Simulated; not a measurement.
`C=C(C)C(=O)OC1CCCCO1`. Total charge 0; spin multiplicity 1. All single points use the PBE0-D4/def2-TZVP geometry. It is one conformer, not always the lowest.

```xyz
26

C     1.003    3.502   -2.091
C     0.370    2.837   -1.129
C    -0.406    3.486   -0.030
C     0.450    1.348   -1.174
O     1.033    0.706   -2.009
O    -0.217    0.800   -0.147
C    -0.258   -0.614   -0.092
C     0.951   -1.171    0.627
C     0.780   -2.673    0.816
C    -0.563   -2.967    1.469
C    -1.673   -2.275    0.702
O    -1.442   -0.883    0.593
H     0.987    4.585   -2.128
H     1.547    2.966   -2.859
H    -1.447    3.155   -0.035
H    -0.001    3.219    0.949
H    -0.381    4.571   -0.135
H    -0.309   -1.006   -1.118
H     1.024   -0.666    1.596
H     1.849   -0.940    0.049
H     1.602   -3.078    1.410
H     0.826   -3.168   -0.162
H    -0.565   -2.601    2.501
H    -0.758   -4.043    1.502
H    -1.765   -2.713   -0.305
H    -2.637   -2.379    1.202
```

Q: What is the dipole moment at B3LYP/def2-TZVPP? (An estimate is asked.)

A: Computed: 1.53 D, with components (-0.15, -0.63, 1.39) D in this frame, pointing from negative to positive charge.

Q: And with PBE, r2SCAN, ωB97M-V? (Estimate.)

A: The calculation gave: PBE 1.61 D, r2SCAN 1.60 D, ωB97M-V 1.50 D.

Q: Give the Mulliken charges with B3LYP, r2SCAN, ωB97M-V in def2-TZVPP. (Best estimate.)

A: The calculation gave: 
| atom | B3LYP | r2SCAN | ωB97M-V |
| --- | --- | --- | --- |
| C1 | -0.18 | -0.13 | -0.17 |
| C2 | -0.10 | -0.11 | -0.10 |
| C3 | -0.23 | -0.12 | -0.29 |
| C4 | 0.37 | 0.41 | 0.40 |
| O5 | -0.35 | -0.37 | -0.36 |
| O6 | -0.25 | -0.24 | -0.24 |
| C7 | 0.24 | 0.25 | 0.12 |
| C8 | -0.11 | -0.04 | -0.15 |
| C9 | -0.14 | -0.05 | -0.22 |
| C10 | -0.09 | -0.02 | -0.16 |
| C11 | -0.01 | 0.08 | -0.09 |
| O12 | -0.30 | -0.30 | -0.27 |
| H13 | 0.10 | 0.08 | 0.10 |
| H14 | 0.13 | 0.10 | 0.12 |
| H15 | 0.10 | 0.07 | 0.13 |
| H16 | 0.10 | 0.06 | 0.12 |
| H17 | 0.08 | 0.04 | 0.09 |
| H18 | 0.07 | 0.05 | 0.12 |
| H19 | 0.06 | 0.03 | 0.10 |
| H20 | 0.09 | 0.05 | 0.12 |
| H21 | 0.07 | 0.03 | 0.10 |
| H22 | 0.07 | 0.03 | 0.11 |
| H23 | 0.06 | 0.02 | 0.10 |
| H24 | 0.06 | 0.02 | 0.10 |
| H25 | 0.06 | 0.02 | 0.10 |
| H26 | 0.09 | 0.04 | 0.12 |

B3LYP here is the variant with VWN-RPA as its local correlation; programs differ in this.

Wall times of runs on this molecule (26 atoms): PBE0-D4/def2-TZVPP single point, 4.1 s; wB97M-V/def2-TZVPP single point, 13 s; PBE0-D4/def2-TZVP relaxation, 29 s. They ran on one NVIDIA H100 GPU, with 6 threads (processor not recorded). Some GPUs were shared with other jobs. The program was a development build.
